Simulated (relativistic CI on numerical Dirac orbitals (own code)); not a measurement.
# Forbidden lines of Fr XLIV

Calculated at this level of theory: Dirac-Coulomb-Breit CI, KLI orbitals optimised for each configuration, model QED (radiative potential, 1s self-energy scaled to tabulated hydrogen-like ionisation energies), unscaled Slater integrals (own radial code, finite nucleus).

Configuration list (outside the closed core [Ar] 3d10): 4s2 4p6 4d8, 4s2 4p6 4d7 4f, 4s2 4p5 4d9, 4s 4p6 4d9, 4s2 4p5 4d8 4f, 4s 4p6 4d8 4f, 4s2 4p6 4d7 5s, 4s2 4p6 4d6 4f 5s, 4s2 4p6 4d7 5p, 4s2 4p5 4d8 5s, 4s2 4p6 4d7 5f, 4p6 4d9 4f, 4s2 4p6 4d6 5s 5p, 4s 4p6 4d7 4f 5s, 4s2 4p5 4d8 5d, 4s2 4p6 4d7 6p, 4s 4p6 4d8 5p, 4s2 4p6 4d7 6f, 4s2 4p5 4d8 5g, 4p6 4d9 5p, 4s2 4p5 4d8 6s, 4p6 4d8 4f 5s, 4s2 4p6 4d7 7p, 4p6 4d10, 4p5 4d10 4f, 4p6 4d9 5s, 4p5 4d10 5s, 4p5 4d9 4f 5s. Double excitations out of closed p, d and f shells are left out; levels of such configurations are missing from the list, as are those of other unlisted configurations, and high levels can miss mixing partners. These lack a partner that the ground configuration has and come out too high: 4s2 4p5 4d8 5d, 4s2 4p5 4d8 5g, 4s2 4p5 4d8 6s.

| λ vac (nm) | Lower | Upper | Type | A (s⁻¹) | gf | Branching (%) |
| --- | --- | --- | --- | --- | --- | --- |
| 4.6336 | 4s2 4p6 4d8 3F_4 [1] | 4s2 4p6 4d7 4f 3H°_6 [24] | M2 | 1.01e+05 | 4.21e-07 | 93.3 |
| 25.015 | 4s2 4p6 4d8 3P_1 [6] | 4s2 4p6 4d8 1S_0 [9] | M1 | 1.67e+06 | 1.57e-05 | 99.5 |
| 26.194 | 4s2 4p6 4d8 3F_4 [1] | 4s2 4p6 4d8 1G_4 [7] | M1 | 2.25e+05 | 2.08e-05 | 99.4 |
| 28.454 | 4s2 4p6 4d8 3F_3 [4] | 4s2 4p6 4d8 3F_2 [8] | M1 | 9.37e+05 | 5.68e-05 | 76.0 |
| 28.603 | 4s2 4p6 4d7 4f 5H°_7 [29] | 4s2 4p6 4d7 4f 3I°_6 [97] | M1 | 2.51e+05 | 4.00e-05 | 52.3 |
| 28.852 | 4s2 4p6 4d7 4f 5H°_7 [29] | 4s2 4p6 4d7 4f 3I°_7 [95] | M1 | 2.33e+05 | 4.37e-05 | 56.8 |
| 29.104 | 4s2 4p6 4d7 4f 5I°_8 [25] | 4s2 4p6 4d7 4f 3K°_7 [90] | M1 | 1.81e+05 | 3.44e-05 | 58.3 |
| 29.316 | 4s2 4p6 4d8 1D_2 [2] | 4s2 4p6 4d8 3P_1 [6] | M1 | 3.74e+05 | 1.44e-05 | 71.8 |
| 29.533 | 4s2 4p6 4d7 4f 5H°_6 [15] | 4s2 4p6 4d7 4f 3K°_6 [61] | M1 | 2.30e+05 | 3.91e-05 | 59.0 |
| 29.658 | 4s2 4p6 4d7 4f 5I°_8 [25] | 4s2 4p6 4d7 4f 5I°_8 [86] | M1 | 4.11e+05 | 9.20e-05 | 93.6 |
| 30.371 | 4s2 4p6 4d7 4f 3I°_7 [16] | 4s2 4p6 4d7 4f 3K°_6 [61] | M1 | 1.07e+05 | 1.93e-05 | 27.5 |
| 30.682 | 4s2 4p6 4d7 4f 3I°_7 [16] | 4s2 4p6 4d7 4f 3L°_7 [59] | M1 | 3.53e+05 | 7.48e-05 | 94.0 |
| 31.012 | 4s2 4p6 4d8 1D_2 [2] | 4s2 4p6 4d8 3P_2 [5] | M1 | 4.44e+05 | 3.20e-05 | 99.5 |
| 31.085 | 4s2 4p6 4d7 4f 5I°_8 [25] | 4s2 4p6 4d7 4f 5I°_7 [79] | M1 | 4.75e+05 | 1.03e-04 | 67.6 |
| 31.211 | 4s2 4p6 4d8 3F_4 [1] | 4s2 4p6 4d8 3F_3 [4] | M1 | 7.29e+05 | 7.45e-05 | 93.4 |
| 31.213 | 4s2 4p6 4d7 4f 5H°_6 [15] | 4s2 4p6 4d7 4f 5I°_6 [56] | M1 | 1.42e+05 | 2.70e-05 | 18.9 |
| 32.092 | 4s2 4p6 4d8 3P_2 [5] | 4s2 4p6 4d8 3F_2 [8] | M1 | 2.70e+05 | 2.08e-05 | 21.9 |
| 32.151 | 4s2 4p6 4d7 4f 3I°_7 [16] | 4s2 4p6 4d7 4f 5I°_6 [56] | M1 | 5.32e+05 | 1.07e-04 | 70.5 |
| 32.881 | 4s2 4p6 4d7 4f 5H°_7 [29] | 4s2 4p6 4d7 4f 5I°_7 [79] | M1 | 1.49e+05 | 3.62e-05 | 21.2 |
| 33.600 | 4s2 4p6 4d7 4f 3H°_6 [24] | 4s2 4p6 4d7 4f 5G°_6 [69] | M1 | 1.42e+05 | 3.13e-05 | 30.6 |

Terms are leading LS components. Brackets give the number of a level in order of energy, since labels repeat. The list gives strong lines, with weight on those to low levels, among the lowest 400 of 5120 levels, so that lines to higher ones, which can be the strongest, are missing. Levels whose partners in the same complex of configurations lie outside the list can be far off, and so can their lines. Rates are taken at the computed energies, electric ones in the length gauge.

At this charge energies of transitions that change n are usually good to better than 1 %, and those within a shell (Δn = 0) to a few per cent.

Q: From the table, what is the radiative lifetime of 4s2 4p6 4d8 3F_2?

A: The listed rates from this level add up to about 1.21e+06 s⁻¹, 98 % of its decay; with all channels τ = 8.12e-07 s.

LS names give the leading component of a level, which can be under half, so a name can repeat, a term be missing and a line seem to break the LS rules.

Time and hardware: the calculation behind this needed 4.2 s of wall time on one thread of Intel Xeon 6975P-C (Granite Rapids). The host was shared with other jobs, which can slow a run.
